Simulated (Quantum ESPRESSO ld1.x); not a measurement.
The numbers below are computed, except where a source is named.
Md35+, configuration [Kr] 4d10 4f14 5s2 5p4 (the NIST ground configuration). Level of theory: Dirac Kohn-Sham, relativistic LDA (MacDonald-Vosko exchange, VWN5 correlation), spin-unpolarised, spherical densities, point nucleus; open shells fill j = l - 1/2 first (ld1.x of Quantum ESPRESSO 7.5).

Radial electron density D(r) = 4 pi r^2 rho(r):

r (bohr),D(r) (e/bohr)
0.0009576,37.37
0.001088,43.26
0.001247,50.33
0.001417,57.80
0.001611,66.06
0.001845,75.69
0.002097,85.49
0.002403,96.56
0.002731,107.4
0.003104,118.4
0.003556,129.9
0.004042,140.1
0.004593,149.3
0.005263,157.2
0.005981,162.6
0.006853,165.5
0.007788,165.4
0.008852,162.8
0.01014,157.8
0.01153,152.0
0.01321,146.3
0.01501,143.1
0.01706,143.5
0.01954,149.1
0.02221,159.1
0.02525,172.3
0.02892,186.4
0.03287,196.0
0.03766,198.6
0.0428,192.8
0.04865,181.0
0.05574,167.7
0.06335,161.1
0.072,164.7
0.08249,178.0
0.09375,191.6
0.1074,195.9
0.1221,184.3
0.1387,161.1
0.159,136.8
0.1807,126.4
0.207,131.2
0.2352,140.5
0.2674,140.8
0.3063,124.0
0.3482,97.02
0.3957,69.26
0.4533,46.62
0.5152,32.26
0.5903,21.10
0.6709,12.60
0.7625,6.216
0.8736,2.243
0.9929,0.6394
1.128,0.1317
1.293,0.01649
1.469,0.001530

D(r) has 4 maxima, at r = 0.00731, 0.0365, 0.104, 0.253 bohr, and minima at 0.0157, 0.0649, 0.185 bohr, inside which lie 2.12, 10.78, 30.54 electrons.

Run time: the calculation behind this took 0.88 s of wall time on one thread of Intel Xeon at 2.6 GHz. The host was shared with other jobs.
